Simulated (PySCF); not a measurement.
Compound: C5H2F3O (doublet state).
Cartesian coordinates in Å at the GFN2-xTB level; atoms count from 1:
```
atom  x, y, z in Å
O1    -1.7476    0.1578    2.4113
C2    -1.0342   -0.3777    1.4645
C3    -0.5889   -1.4694    0.8345
C4    -0.1614   -0.1544    0.3566
C5     0.5203    0.6806   -0.4680
F6     0.3922    2.0217   -0.2337
C7     1.3256    0.3233   -1.5301
F8     1.9864    1.1682   -2.3184
F9     1.5401   -0.9541   -1.8655
H10   -1.6970    1.1258    2.3971
H11   -0.5300   -2.5192    0.7107
```

The hyperfine couplings belong to this conformer and change with its torsions.

The species is `O[C]1C=C1C(F)=C(F)F` [radical].

Method used: UKS B3LYP, pcH-1 on C F H O, non-relativistic, mean-field spin-orbit, GIAO in PySCF. One conformer (not necessarily the lowest) at the GFN2-xTB geometry, without solvent, vibrations or thermal averaging. A GFN2-xTB geometry isn't a minimum of the functional, and hyperfine couplings can be far from their values at a DFT geometry. No stability test was run, so a lower SCF solution isn't excluded. ⟨S²⟩ is 0.776 where a pure state has 0.75.

Q: Where do the isotropic ENDOR lines of F8, F9, F6, H11 and H10 fall at 347.1 mT, to first order?

A: For S = 1/2 in fast tumbling each set of equivalent nuclei gives two lines, ν± = |νn ± a/2| to first order, with νn = g_N μN B/h and μN/h = 7.62259 MHz/T.

```json
{"nuclei": "F8", "isotope": "19F", "g_N": "5.2577", "νn (MHz)": "13.91", "a_iso (MHz)": "96.56", "lower line (MHz)": "34.37", "upper line (MHz)": "62.19"}
{"nuclei": "F9", "isotope": "19F", "g_N": "5.2577", "νn (MHz)": "13.91", "a_iso (MHz)": "86.80", "lower line (MHz)": "29.49", "upper line (MHz)": "57.31"}
{"nuclei": "F6", "isotope": "19F", "g_N": "5.2577", "νn (MHz)": "13.91", "a_iso (MHz)": "-25.11", "lower line (MHz)": "1.35", "upper line (MHz)": "26.47"}
{"nuclei": "H11", "isotope": "1H", "g_N": "5.5857", "νn (MHz)": "14.78", "a_iso (MHz)": "-25.13", "lower line (MHz)": "2.21", "upper line (MHz)": "27.34"}
{"nuclei": "H10", "isotope": "1H", "g_N": "5.5857", "νn (MHz)": "14.78", "a_iso (MHz)": "-1.01", "lower line (MHz)": "14.27", "upper line (MHz)": "15.28"}
```

Q: Which pairs are centred on the nuclear Larmor frequency, and which on half the coupling?

A: Centred on νn, since |a| < 2νn: F6, H11 and H10. Centred on |a|/2 and split by 2νn: F8 and F9.

Q: At what field would the lower line of F8 fall to zero frequency?

A: Where νn = |a|/2, that is B = 48.28 MHz/(5.2577 × 7.62259 MHz/T) = 1200 mT, as far as first order holds there.

The Mulliken spin populations are largest on C7 (+0.54), C4 (+0.42), C3 (+0.27) and C5 (-0.18). Three atoms exceed +0.15. The angles at C7 add up to 360.0°, so it is planar.

The SMILES draws the unpaired electron on C2; the largest computed Mulliken spin population is on C7 (0.54 against -0.08).

Timing: the PySCF run behind this (11 atoms in its input) needed 55 s of wall time on one thread of Arm Neoverse V1, with a peak memory of 0.91 GiB. The host was shared with other jobs, which can slow a run.
